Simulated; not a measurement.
Reaction (redistribution): `CB(O)Br` + `C[SiH](N)Cl` → `CB(Cl)Br` + `C[SiH](N)O`

Program: an electronic-structure code. Geometries: PBE0-D4/def2-TZVP. ΔE: electronic, gas phase. CCSD(T)/CBS adds triple-zeta CCSD(T) − MP2 to the extrapolated MP2 energy (def2 sets, frozen cores). DFT in def2-TZVPP. B3LYP here is the variant with VWN-RPA as its local correlation; programs differ in this. For Br outer-core shells are correlated without core-valence functions, which leaves a few kJ/mol of doubt a bond. Scalar relativity is left out up to krypton. Each species was taken in one conformer, which may not be the lowest.

```tsv
level	ΔE (kcal/mol)	difference from CCSD(T)/CBS
LDA (SPW92)	16.1	1.2
r2SCAN-D4	15.8	0.9
B97M-V	15.6	0.7
PBE0-D4	16.3	1.4
B3LYP-D4	15.9	1.0
ωB97M-V	16.0	1.1
PBE-QIDH	15.7	0.8
PBE0	16.3	1.4
r2SCANh	15.9	1.0
r2SCAN0	16.0	1.1
MP2/def2-SVP	18.5	3.6
HF/def2-QZVPP	16.7	1.8
MP2/def2-QZVPP	14.5	-0.4
SCS-MP2/def2-QZVPP	14.7	-0.2
HF/CBS(def2)	16.7	1.8
CCSD/CBS(def2)	15.2	0.3
CCSD(T)/CBS	14.9	0
```

Largest T1 diagnostic among the species: 0.010.

Leaving LDA and LC-ωPBE aside and taking each functional with its dispersion term where it has one, the values, not all of them listed here, spread over 0.9 kcal/mol, from B2PLYP to HSE06-D4. In def2-TZVPP, CCSD(T) changes the Hartree–Fock value by −2.0 kcal/mol (the triples alone add −0.2 kcal/mol) and MP2 changes it by −2.3 kcal/mol. At CCSD(T), def2-SVP lies +3.7 kcal/mol from the extrapolated value and def2-TZVPP −0.1 kcal/mol.

CCSD(T)/CBS has its own doubt, a few kJ/mol and more with outer-core shells, so smaller differences from it don't rank the levels.

Wall-clock times of runs on species here (7 to 11 atoms): HSE06-D4/def2-TZVPP single point, 2.6 s on 2 threads; PBE0-D4/def2-TZVP vibrational analysis (4 runs), 95 s to 3.1 min each on 2 threads, plus one NVIDIA H100 GPU for one of the runs. The processor was AMD EPYC 7R13 (where recorded). Some hosts and some GPUs were shared, so the times are rough. The program was a development build.
